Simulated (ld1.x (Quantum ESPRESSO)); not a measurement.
## tin (Sn): RRKJ pseudisation with PBE, fully relativistic reference atom.

Input for ld1.x (Quantum ESPRESSO) 7.5:

```
&input
   title='Sn', zed=50., rel=2, dft='PBE', iswitch=3,
   config='[Kr] 4d10 5s2 5p2', rel_dist='average',
   nld=5, rlderiv=1.80, eminld=-12.0, emaxld=5.0, deld=0.04
 /
 &inputp
   pseudotype=2, tm=.false., lloc=2,
   nlcc=.false.,
   file_pseudopw='Sn.UPF', file_wfcaegen='ae.wfc', file_wfcncgen='nc.wfc', file_beta='beta', file_chi='chi'
 /
3
4S  1  0   2.00   0.00  1.45  1.45  0.0
4P  2  1   6.00   0.00  1.30  1.30  0.0
4D  3  2  10.00   0.00  1.65  1.65  0.0
 &test
   configts(1)='4s2 4p6 4d10 5s2 5p2'
 /
```

Command:

```bash
ld1.x < Sn.in > Sn.out
```

Output (shortened: banner, matrices, multipoles, cross overlaps and the repeated all-electron block are left out):

```
Program LD1 v.7.5
     --------------------------- All-electron run ----------------------------

     Sn
     dirac relativistic calculation

     atomic number is 50.00
     dft =PBE   lsd =0 sic =0 latt =0  beta=0.20 tr2=1.0E-14
     Exchange-correlation= PBE
                           (   1   4   3   4   0   0   0)
     mesh =1243 r(mesh) = 100.78374 a.u. xmin = -7.00 dx = 0.01250
     1 Ry =  13.60569312 eV, c = 137.03599908

     n l j   nl                  e(Ry)          e(Ha)          e(eV)
     Spin orbit split results
     1 0 0.5 1S 1( 2.00)     -2131.1047     -1065.5524    -28995.1568
     2 0 0.5 2S 1( 2.00)      -321.6231      -160.8115     -4375.9048
     2 1 0.5 2P 1( 2.00)      -300.4125      -150.2062     -4087.3197
     2 1 1.5 2P 1( 4.00)      -283.4609      -141.7305     -3856.6822
     3 0 0.5 3S 1( 2.00)       -62.0679       -31.0340      -844.4773
     3 1 0.5 3P 1( 2.00)       -53.4543       -26.7272      -727.2829
     3 1 1.5 3P 1( 4.00)       -50.3589       -25.1794      -685.1674
     4 0 0.5 4S 1( 2.00)        -9.8359        -4.9179      -133.8238
     4 1 0.5 4P 1( 2.00)        -6.9731        -3.4865       -94.8738
     4 1 1.5 4P 1( 4.00)        -6.4169        -3.2084       -87.3060
     3 2 1.5 3D 1( 4.00)       -35.1414       -17.5707      -478.1237
     3 2 2.5 3D 1( 6.00)       -34.5025       -17.2513      -469.4309
     4 2 1.5 4D 1( 4.00)        -1.9436        -0.9718       -26.4439
     4 2 2.5 4D 1( 6.00)        -1.8671        -0.9335       -25.4028
     5 0 0.5 5S 1( 2.00)        -0.7747        -0.3874       -10.5408
     5 1 0.5 5P 1( 0.67)        -0.2940        -0.1470        -4.0006
     5 1 1.5 5P 1( 1.33)        -0.2614        -0.1307        -3.5565
     Averaged results
     1 0     1S 1( 2.00)     -2131.1047     -1065.5524    -28995.1568
     2 0     2S 1( 2.00)      -321.6231      -160.8115     -4375.9048
     2 1     2P 1( 6.00)      -289.1114      -144.5557     -3933.5613
     3 0     3S 1( 2.00)       -62.0679       -31.0340      -844.4773
     3 1     3P 1( 6.00)       -51.3907       -25.6953      -699.2059
     4 0     4S 1( 2.00)        -9.8359        -4.9179      -133.8238
     4 1     4P 1( 6.00)        -6.6023        -3.3011       -89.8286
     3 2     3D 1(10.00)       -34.7581       -17.3790      -472.9080
     4 2     4D 1(10.00)        -1.8977        -0.9488       -25.8193
     5 0     5S 1( 2.00)        -0.7747        -0.3874       -10.5408
     5 1     5P 1( 2.00)        -0.2723        -0.1361        -3.7045

     final scf error:  9.1E-15 reached in  32 iterations

     Etot =  -12358.010265 Ry,   -6179.005132 Ha, -168139.295271 eV

     Ekin =   13013.030304 Ry,    6506.515152 Ha,  177051.296918 eV
     Encl =  -29998.812448 Ry,  -14999.406224 Ha, -408154.636217 eV
     Eh   =    4958.224529 Ry,    2479.112264 Ha,   67460.081373 eV
     Exc  =    -330.452650 Ry,    -165.226325 Ha,   -4496.037344 eV

     normalization and overlap integrals

     s(1S/1S) =  1.000000  <r> =   0.0291  <r2> =    0.0011  r(max) =   0.0188
     s(2S/2S) =  1.000000  <r> =   0.1251  <r2> =    0.0185  r(max) =   0.1068
     s(2P/2P) =  1.000000  <r> =   0.1058  <r2> =    0.0138  r(max) =   0.0821
     s(2P/2P) =  1.000000  <r> =   0.1112  <r2> =    0.0151  r(max) =   0.0863
     s(3S/3S) =  1.000000  <r> =   0.3391  <r2> =    0.1316  r(max) =   0.3090
     s(3P/3P) =  1.000000  <r> =   0.3299  <r2> =    0.1265  r(max) =   0.2939
     s(3P/3P) =  1.000000  <r> =   0.3411  <r2> =    0.1350  r(max) =   0.3051
     s(4S/4S) =  1.000000  <r> =   0.8186  <r2> =    0.7586  r(max) =   0.7505
     s(4P/4P) =  1.000000  <r> =   0.8657  <r2> =    0.8567  r(max) =   0.7695
     s(4P/4P) =  1.000000  <r> =   0.8955  <r2> =    0.9167  r(max) =   0.7989
     s(3D/3D) =  1.000000  <r> =   0.3125  <r2> =    0.1160  r(max) =   0.2498
     s(3D/3D) =  1.000000  <r> =   0.3161  <r2> =    0.1186  r(max) =   0.2530
     s(4D/4D) =  1.000000  <r> =   1.0907  <r2> =    1.4159  r(max) =   0.8829
     s(4D/4D) =  1.000000  <r> =   1.1054  <r2> =    1.4555  r(max) =   0.8940
     s(5S/5S) =  1.000000  <r> =   2.3973  <r2> =    6.5725  r(max) =   2.0147
     s(5P/5P) =  1.000000  <r> =   3.1444  <r2> =   11.6023  r(max) =   2.4917
     s(5P/5P) =  1.000000  <r> =   3.3029  <r2> =   12.8178  r(max) =   2.5869

     ------------------------ End of All-electron run ------------------------

     --------------------- Generating NC pseudopotential ---------------------

      Generating local pot.: lloc=2, j= 1.50, matching radius rcloc =   1.6500

      Generating local pot.: lloc=2, j= 2.50, matching radius rcloc =   1.6500

     Fully relativistic calculation: |psi|^2

     Wfc 4S LC norm =  0.99944428 SC norm =  0.00055553 missing  0.00000018

     Wfc 4P LC norm =  0.99950495 SC norm =  0.00049486 missing  0.00000019

     Wfc 4P LC norm =  0.99953201 SC norm =  0.00046729 missing  0.00000070

      Wfc   4S  rcut= 1.438  Estimated cut-off energy=       66.22 Ry
      This function has    0 nodes for 0 < r <    1.438

      Wfc   4P  rcut= 1.301  Estimated cut-off energy=      108.60 Ry
      This function has    0 nodes for 0 < r <    1.301

      Wfc   4P  rcut= 1.301  Estimated cut-off energy=      108.22 Ry
      This function has    0 nodes for 0 < r <    1.301

     ------------------- End of pseudopotential generation -------------------

     Computing logarithmic derivative in   1.78916

       Warning: n=1, l=0 expected 0 nodes, found 1
       Setting wfc to zero for this iteration
       (This warning will only be printed once per wavefunction)

       Warning: n=2, l=1 expected 0 nodes, found 1
       Setting wfc to zero for this iteration
       (This warning will only be printed once per wavefunction)

       Warning: n=2, l=0 expected 1 nodes, found 2
       Setting wfc to zero for this iteration
       (This warning will only be printed once per wavefunction)

     Computing logarithmic derivative in   1.78916
     Computing the partial wave expansion
     R is outside the sphere for l=    0 j= 0.50
     R is outside the sphere for l=    1 j= 0.50
     R is outside the sphere for l=    1 j= 1.50
       no projector for channel:   2
       no projector for channel:   2

     ---------------------- Testing the pseudopotential ----------------------

     Sn
     dirac relativistic calculation

     atomic number is 50.00   valence charge is 22.00
     dft =PBE   lsd =0 sic =0 latt =0  beta=0.20 tr2=1.0E-14
     mesh =1243 r(mesh) = 100.78374 xmin = -7.00 dx = 0.01250

     n l  j  nl             e AE (Ry)       e PS (Ry)    De AE-PS (Ry)
     1 0 0.5 4S   1( 2.00)       -9.83587       -9.84250        0.00662  !
     2 1 0.5 4P   1( 2.00)       -6.97309       -6.97912        0.00602  !
     2 1 1.5 4P   1( 4.00)       -6.41688       -6.42271        0.00584  !
     3 2 1.5 4D   1( 4.00)       -1.94359       -1.90212       -0.04147  !
     3 2 2.5 4D   1( 6.00)       -1.86707       -1.90212        0.03505  !
     2 0 0.5 5S   1( 2.00)       -0.77473       -1.02643        0.25170  !
     3 1 0.5 5P   1( 0.67)       -0.29404       -0.29350       -0.00053
     3 1 1.5 5P   1( 1.33)       -0.26140       -0.26051       -0.00089

     eps = 5.3E-15  iter = 19

     Etot =  -12358.010265 Ry,   -6179.005132 Ha, -168139.295271 eV
     Etotps =  -436.797021 Ry,    -218.398511 Ha,   -5942.926228 eV

     Ekin =     155.153286 Ry,      77.576643 Ha,    2110.967997 eV
     Encl =    -949.820062 Ry,    -474.910031 Ha,  -12922.960292 eV
     Ehrt =     366.778000 Ry,     183.389000 Ha,    4990.268910 eV
     Ecxc =     -35.862109 Ry,     -17.931054 Ha,    -487.928849 eV
     Epseu=      26.953864 Ry,      13.476932 Ha,     366.726006 eV

     ---------------------- End of pseudopotential test ----------------------
```

Generation and configuration tests took about 2.7 s on one core of a shared server CPU.
